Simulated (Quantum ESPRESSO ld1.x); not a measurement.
The run below uses ld1.x (Quantum ESPRESSO 7.5).

```
 &input
    zed=84.0,
    iswitch=1,
    rel=2,
    dft='BLYP',
    config='[Ar] 3d7 4s0 4p0',
    rel_dist='average',
    verbosity='high',
    lsmall=.true.,
    prefix='ld1',
    max_out_wfc=37,
    file_charge='ld1.rho',
 /
```

Command: `OMP_NUM_THREADS=1 ld1.x < ld1.in > ld1.out`

It prints, in part:

```
     Program LD1 v.7.5 starts

     --------------------------- All-electron run ----------------------------

     dirac relativistic calculation

     atomic number is 84.00
     dft =BLYP   lsd =0 sic =0 latt =0  beta=0.20 tr2=1.0E-14
     Exchange-correlation= BLYP
                           (   1   3   1   3   0   0   0)
     mesh =2131 r(mesh) = 100.40211 a.u. xmin = -8.00 dx = 0.00800
     1 Ry =  13.60569312 eV, c = 137.03599908

     n l j   nl                  e(Ry)          e(Ha)          e(eV)
     Spin orbit split results
     1 0 0.5 1S 1( 2.00)   -7131.721072975   -3565.860536488 -97032.0083577
     2 0 0.5 2S 1( 2.00)   -1514.419860888    -757.209930444 -20604.7318866
     2 1 0.5 2P 1( 2.00)   -1468.389099145    -734.194549572 -19978.4514681
     2 1 1.5 2P 1( 4.00)   -1286.206189198    -643.103094599 -17499.7267031
     3 0 0.5 3S 1( 2.00)    -556.540906736    -278.270453368  -7572.1247874
     3 1 0.5 3P 1( 2.00)    -537.139996045    -268.569998023  -7308.1619503
     3 1 1.5 3P 1( 4.00)    -492.716651925    -246.358325962  -6703.7515627
     3 2 1.5 3D 1( 2.80)    -463.396780982    -231.698390491  -6304.8343962
     3 2 2.5 3D 1( 4.20)    -453.690389288    -226.845194644  -6172.7722095
     4 0 0.5 4S 1( 0.00)    -283.461639664    -141.730819832  -3856.6920814
     4 1 0.5 4P 1( 0.00)    -274.998069693    -137.499034847  -3741.5393457
     4 1 1.5 4P 1( 0.00)    -259.092968411    -129.546484206  -3525.1394185
     Averaged results
     1 0     1S 1( 2.00)   -7131.721072975   -3565.860536488 -97032.0083577
     2 0     2S 1( 2.00)   -1514.419860888    -757.209930444 -20604.7318866
     2 1     2P 1( 6.00)   -1346.933825847    -673.466912924 -18325.9682915
     3 0     3S 1( 2.00)    -556.540906736    -278.270453368  -7572.1247874
     3 1     3P 1( 6.00)    -507.524433298    -253.762216649  -6905.2216919
     3 2     3D 1( 7.00)    -457.572945966    -228.786472983  -6225.5970842
     4 0     4S 1( 0.00)    -283.461639664    -141.730819832  -3856.6920814
     4 1     4P 1( 0.00)    -264.394668839    -132.197334419  -3597.2727276

     final scf error:  9.8E-16 reached in  22 iterations

     Etot =  -38092.520417 Ry,  -19046.260208 Ha, -518275.143074 eV

     Ekin =   45668.414623 Ry,   22834.207311 Ha,  621350.434773 eV
     Encl =  -88750.644651 Ry,  -44375.322326 Ha,-1207514.035593 eV
     Eh   =    5514.000432 Ry,    2757.000216 Ha,   75021.797754 eV
     Exc  =    -524.290820 Ry,    -262.145410 Ha,   -7133.340008 eV

     normalization and overlap integrals

     s(1S/1S) =  1.000000  <r> =   0.0155  <r2> =    0.0003  r(max) =   0.0094
     LC norm =  0.89652094 + SC norm =  0.10347906 =  1.00000000
     s(2S/2S) =  1.000000  <r> =   0.0644  <r2> =    0.0050  r(max) =   0.0553
     LC norm =  0.97586416 + SC norm =  0.02413584 =  1.00000000
     s(2P/2P) =  1.000000  <r> =   0.0527  <r2> =    0.0035  r(max) =   0.0408
     LC norm =  0.97581554 + SC norm =  0.02418446 =  1.00000000
     s(2P/2P) =  1.000000  <r> =   0.0617  <r2> =    0.0046  r(max) =   0.0483
     LC norm =  0.97883239 + SC norm =  0.02116761 =  1.00000000
     s(3S/3S) =  1.000000  <r> =   0.1625  <r2> =    0.0303  r(max) =   0.1528
     LC norm =  0.99126939 + SC norm =  0.00873061 =  1.00000000
     s(3P/3P) =  1.000000  <r> =   0.1528  <r2> =    0.0272  r(max) =   0.1422
     LC norm =  0.99134310 + SC norm =  0.00865690 =  1.00000000
     s(3P/3P) =  1.000000  <r> =   0.1675  <r2> =    0.0325  r(max) =   0.1565
     LC norm =  0.99216202 + SC norm =  0.00783798 =  1.00000000
     s(3D/3D) =  1.000000  <r> =   0.1442  <r2> =    0.0242  r(max) =   0.1211
     LC norm =  0.99234454 + SC norm =  0.00765546 =  1.00000000
     s(3D/3D) =  1.000000  <r> =   0.1486  <r2> =    0.0256  r(max) =   0.1251
     LC norm =  0.99255891 + SC norm =  0.00744109 =  1.00000000
     s(4S/4S) =  1.000000  <r> =   0.3172  <r2> =    0.1136  r(max) =   0.3164
     LC norm =  0.99586955 + SC norm =  0.00413045 =  1.00000000
     s(4P/4P) =  1.000000  <r> =   0.3108  <r2> =    0.1099  r(max) =   0.3089
     LC norm =  0.99592796 + SC norm =  0.00407204 =  1.00000000
     s(4P/4P) =  1.000000  <r> =   0.3321  <r2> =    0.1252  r(max) =   0.3319
     LC norm =  0.99622315 + SC norm =  0.00377685 =  1.00000000

     LC charge = 24.49291602 + SC charge =  0.50708398 = 25.00000000

     ------------------------ End of All-electron run ------------------------
```

Run on one thread of a shared host, so times are rough (Intel(R) Xeon(R) Processor @ 2.60GHz): 0.47 s of CPU time, 1.2 s wall, 22 iterations on 2131 mesh points.
